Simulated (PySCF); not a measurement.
HOMO–LUMO gap of the Kohn–Sham levels of molecules with a metal or metalloid centre, at PBE and at B3LYP.

Values in eV, from PySCF. Where two bases are given, the first is that of PBE. B3LYP is a level with its own limits.

```csv
system,basis,PBE,B3LYP,PBE − B3LYP
Si(GeH3)(Me)3 singlet,def2-SVP,6.65,8.20,-1.55
B(OAc)(OH)2 singlet,def2-TZVP,5.28,7.55,-2.27
Ge(CF3)(H)3 singlet,def2-TZVP,7.51,9.35,-1.84
B(F)(SeH)2 singlet,def2-TZVP,4.57,6.15,-1.58
N[SiH2]O[SiH2]OB(O)O singlet,def2-TZVP,5.33,7.01,-1.68
Ge(H)2(Cl)(Br) singlet,def2-TZVP,5.12,6.77,-1.66
B(F)(GeH3)(H) singlet,def2-TZVP,4.17,6.03,-1.86
Si(F)(Br)2(Me) singlet,def2-TZVP,5.95,7.64,-1.69
In(H)(Me)(NMe2) singlet,def2-TZVP,2.84,4.22,-1.38
In(H)2(NHtBu) singlet,def2-SVP,3.41,4.84,-1.43
Si(Cl)(Br)(Et)2 singlet,def2-SVP,6.50,8.30,-1.80
C[O][Al]([CH3])[CH3] singlet,def2-TZVP,5.03,6.71,-1.68
N#C[SiH2][SiH2]C#N singlet,def2-TZVP,5.51,7.22,-1.71
F[SiH2]C(F)(F)F singlet,def2-TZVP,6.64,8.72,-2.08
B[SiH2]CC(C)C singlet,def2-SVP,3.81,5.63,-1.82
N[SiH2][GeH3] singlet,def2-TZVP,5.13,6.84,-1.71
C/C=C\[Si](Cl)(Cl)Cl singlet,def2-TZVP,4.97,6.63,-1.66
B[SiH2]B singlet,def2-TZVP,2.92,4.60,-1.68
Cl/C=C\[Si](Cl)(Cl)Cl singlet,def2-TZVP,4.43,6.07,-1.65
OB(O)c1ccccc1O singlet,def2-SVP,4.03,5.58,-1.54
[GeH3][CH2][SeH] singlet,def2-TZVP,4.23,5.76,-1.53
```

Problem. What do these rows say about the size and sign of the difference from B3LYP?

Solution. The mean difference from B3LYP is -1.71 eV (median -1.68) and the mean absolute one 1.71 eV (median 1.68); PBE lies above in 0 and below in 21 of 21 cases. It is closest for In(H)(Me)(NMe2) singlet (-1.38), In(H)2(NHtBu) singlet (-1.43), [GeH3][CH2][SeH] singlet (-1.53) and furthest off for B(OAc)(OH)2 singlet (-2.27), F[SiH2]C(F)(F)F singlet (-2.08), B(F)(GeH3)(H) singlet (-1.86).
